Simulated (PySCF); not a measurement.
[WF(CO)5]-, C5FO5W (charge -1 and singlet state).
Structure used (PBE0-D3(BJ)/def2-SVP), in Å, numbered top down from 1:
```
atom  x, y, z in Å
W1     0.0059   -0.0081    0.3892
F2    -0.0147   -0.0252    2.4483
C3     0.0227    0.0033   -1.5988
O4     0.0316    0.0070   -2.7668
C5     2.0626    0.0046    0.2806
O6     3.2018    0.0116    0.0975
C7    -2.0479   -0.0201    0.2494
O8    -3.1852   -0.0257    0.0550
C9    -0.0034    2.0501    0.3126
O10   -0.0061    3.1944    0.1693
C11    0.0200   -2.0664    0.2882
O12    0.0280   -3.2083    0.1265
```

Mulliken charges (e) from the PBE0/pcSseg-1 (def2-TZVP on W) density (PySCF), one withheld:

| atom | bonded to | charge |
| --- | --- | --- |
| W1 | F2 C3 C5 C7 C9 C11 | ? |
| F2 | W1 | -0.5219 |
| C3 | W1 O4 | +0.1667 |
| O4 | C3 | -0.3537 |
| C5 | W1 O6 | +0.2155 |
| O6 | C5 | -0.2844 |
| C7 | W1 O8 | +0.2167 |
| O8 | C7 | -0.2845 |
| C9 | W1 O10 | +0.2219 |
| O10 | C9 | -0.2834 |
| C11 | W1 O12 | +0.2222 |
| O12 | C11 | -0.2830 |

Q: What is the charge on W1?

A: The charges add up to the total charge, -1. The others sum to -0.9679, which leaves -0.0321 e for W1 (tungsten bonded to 5 C and F); the computed value is -0.0322, the difference coming from rounding.

Q: Across which bond do the charges differ most?

A: C3–O4: +0.1667 on C3 against -0.3537 on O4, a difference of 0.5204 e. The lower charge is on the more electronegative element of the two (Pauling values: O 3.44, C 2.55).

Q: Take the bonds between elements whose Pauling electronegativities differ by more than 0.25. In how many does the more electronegative atom carry the lower charge?

A: In 6 of 6.

Q: How much positive and how much negative charge does this set hold in all?

A: +1.0430 e on 5 atoms and -2.0431 e on 7.

The Mulliken scheme gives each basis function's population to the atom it is centred on and halves the overlap population of two atoms between them. Geometry: PBE0-D3(BJ)/def2-SVP; no solvent, vibrations or thermal averaging. Atoms past krypton carry effective core potentials; spin–orbit coupling is left out. The pcSseg-1 basis has no diffuse functions, a weakness for an anion.

The run behind these numbers computed NMR shieldings as well. On an Arm Neoverse N1 with one thread, on a shared host, this took 2.0 min (grids of density and orbitals included) and 1.2 GiB of memory at its peak.
